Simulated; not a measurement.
Consider the hydrogenolysis of a C–Br bond: `Brc1ccsc1` + H₂ → thiophene + HBr.

Program: an electronic-structure code. Geometries: PBE0-D4/def2-TZVP. ΔE: electronic, gas phase. CCSD(T)/CBS adds triple-zeta CCSD(T) − MP2 to the extrapolated MP2 energy (def2 sets, frozen cores). This one scheme is used for every species. DFT in def2-TZVPP. B3LYP here is the variant with VWN-RPA as its local correlation; programs differ in this. For Br outer-core shells are correlated without core-valence functions, which leaves a few kJ/mol of doubt a bond. Scalar relativity is left out up to krypton.

| level | ΔE (kJ/mol) |
| --- | --- |
| B3LYP-D4 | -73.9 |
| r2SCAN | -74.7 |

(1) What does CCSD(T)/CBS give? (Estimate.)

(2) What do rigid-rotor, harmonic-oscillator terms from PBE0-D4/def2-TZVP frequencies (298.15 K, 1 bar) make of the CCSD(T)/CBS value? (An estimate is asked.)

Largest T1 diagnostic among the species: 0.013.

## Answers

(1) Computed: -75.7 kJ/mol. The listed levels differ from it by 1.8, 1.0 kJ/mol.

(2) The calculation gave: ΔZPE = +15.3 kJ/mol, ΔH = -63.9 kJ/mol, ΔS = 20 J/(mol·K), ΔG = -69.9 kJ/mol.

At CCSD(T), def2-SVP lies −13.4 kJ/mol from the extrapolated value and def2-TZVPP +0.5 kJ/mol. From r2SCAN to r2SCAN0 (25 % exact exchange), in def2-TZVPP and without D4, ΔE moves by −5.9 kJ/mol.

CCSD(T)/CBS has its own doubt, a few kJ/mol and more with outer-core shells, so smaller differences from it don't rank the levels.

Wall-clock times of runs on species here (2 to 9 atoms): CCSD(T)/def2-SVP single point (4 runs), 0.1 to 13 s each; PBE0-D4/def2-TZVP vibrational analysis (4 runs), 0.15 s to 3.9 min each. They ran on 2 to 4 threads of various AMD EPYC and Arm Neoverse processors (where recorded). Some hosts were shared, so the times are rough. The program was a development build.
